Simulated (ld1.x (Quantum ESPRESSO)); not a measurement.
Reading a pseudo-wave (At)

Columns: radius, all-electron u(r) and pseudo u(r) of the 6p shell (level -7.29 eV) of astatine in the configuration [Xe] 4f14 5d10 6s1 6p6; PBE, scalar-relativistic, TM semilocal scheme, ld1.x (Quantum ESPRESSO) 7.5.

```csv
r (bohr),all-electron,pseudo
0.090,-0.1020,0.0038
0.180,-0.0297,0.0150
0.270,0.2023,0.0326
0.360,0.1716,0.0552
0.450,-0.0123,0.0811
0.540,-0.1970,0.1085
0.630,-0.3111,0.1359
0.720,-0.3421,0.1627
0.810,-0.3043,0.1888
0.900,-0.2194,0.2150
0.990,-0.1079,0.2429
1.080,0.0140,0.2743
1.170,0.1352,0.3110
1.260,0.2487,0.3544
1.350,0.3503,0.4049
1.440,0.4383,0.4609
1.530,0.5123,0.5188
1.620,0.5726,0.5736
1.710,0.6201,0.6202
1.800,0.6562,0.6562
1.890,0.6820,0.6820
1.980,0.6988,0.6988
2.070,0.7078,0.7078
2.160,0.7102,0.7102
2.250,0.7068,0.7068
2.340,0.6989,0.6989
```

(1) How many radial nodes do the two functions have?

(2) At about which radius was the pseudo-wave matched?

(3) Where does each function peak?

(4) Is the pseudo-wave norm-conserving?

Answers

(1) The all-electron 6p function has n − l − 1 = 4 (the table is too coarse to show those close to the nucleus); the pseudo-wave has 0, since the states of the same l below it are removed with the core.

(2) 1.80 bohr, where the columns begin to agree (steps of 0.09 bohr).

(3) Outermost all-electron maximum near 2.16 bohr, pseudo maximum near 2.16 bohr (to the table’s step).

(4) Yes: the TM semilocal scheme keeps the norm inside the radius equal to the all-electron one, which fixes the energy derivative of the logarithmic derivative at the level.

The calculation behind this took 6.2 s of wall time on one thread (processor not recorded).
